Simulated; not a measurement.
`C=[CH][Ga]([F])[F]` + H–F → `[F][Ga]([F])[F]` + `C=C` at 400 K and 1 bar (ligand exchange at a Ga–C bond).

Calculated with an electronic-structure code (gas phase, PBE0-D4/def2-TZVP geometries, no zero-point term in ΔE). CCSD(T)/CBS adds triple-zeta CCSD(T) − MP2 to the extrapolated MP2 energy (def2 sets, frozen cores). This one scheme is used for every species. For Ga outer-core shells are correlated without core-valence functions, which leaves a few kJ/mol of doubt a bond. Scalar relativity is left out up to krypton. Each species was taken in one conformer, which may not be the lowest.

| species | CCSD(T)/CBS energy (Eh) | H − E (kJ/mol) | S (J/(mol·K)) |
| --- | --- | --- | --- |
| `C=[CH][Ga]([F])[F]` | -2201.50275 | 151.9 | 376.5 |
| H–F | -100.39570 | 36.5 | 182.2 |
| `[F][Ga]([F])[F]` | -2223.43412 | 38.8 | 312.9 |
| `C=C` | -78.48111 | 149.4 | 232.7 |

H − E and S are ideal-gas, rigid-rotor, harmonic terms from PBE0-D4/def2-TZVP, for one conformer and one mirror image of each species. 1 Eh = 2625.50 kJ/mol, R = 8.31446 J/(mol·K).

Question: By hand: ΔE, ΔH, ΔS and ΔG.

Answer: ΔE = (-2223.43412) + (-78.48111) − (-2201.50275) − (-100.39570) = -0.01678 Eh = -44.1 kJ/mol. Δ(H − E) = 38.8 + 149.4 − 151.9 − 36.5 = -0.2, so ΔH = -44.3 kJ/mol. ΔS = 312.9 + 232.7 − 376.5 − 182.2 = -13.1 J/(mol·K). ΔG = -44.3 − 400 × (-13.1)/1000 = -39.1 kJ/mol.

Question: By hand: the equilibrium constant, and the temperature at which ΔG would vanish if ΔH and ΔS stayed fixed.

Answer: log₁₀ K = −ΔG/(RT ln 10) = 5.1. ΔG = 0 at ΔH/ΔS = 3382 K, far beyond where these terms or the molecules hold.

The number of gas molecules stays the same, so ΔS is small and ΔH decides. A doubt of 5 kJ/mol in ΔE shifts log₁₀ K by 0.7 here. Other conformers and mirror images would add mixing entropy, several J/(mol·K) or more a flexible species. These are equilibria of isolated gas molecules and say nothing of rates. Largest T1 diagnostic: 0.015 (customary marks: 0.02 for closed shells, 0.045 for open ones).

Wall times of runs on species here (2 to 8 atoms): PBE0-D4/def2-TZVP relaxation (4 runs), 0.76 to 14 s each; PBE0-D4/def2-TZVP vibrational analysis (4 runs), 1.2 to 58 s each. They ran on 2 to 4 threads of various AMD EPYC, Arm Neoverse and Intel Xeon processors (where recorded). Some hosts were shared, and the program was a development build.
